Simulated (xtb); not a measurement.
H2B, charge +1, singlet, at a GFN2-xTB geometry (a state made from the parent by changing its charge).

Here is a job for xtb.
```
$ xtb mol.xyz --gfn 2 --chrg 1 --gbsa thf --json

# file mol.xyz
3

B      0.00000000     0.00000000     0.00000000
H     -0.00000000    -0.00000000    -1.17535462
H      0.00000000     0.00000000     1.17535462
```

Question: Predict the total energy from GFN2-xTB with GBSA(thf) (xtb 6.7.1).

Answer: -1.7291 Eh

Question: Give the HOMO-LUMO gap at the level GFN2-xTB with GBSA(thf).

Answer: 2.91 eV

Question: What is the computed partial charges in atom order (GFN2-xTB with GBSA(thf))?

Answer: B1 0.48, H2 0.26, H3 0.26
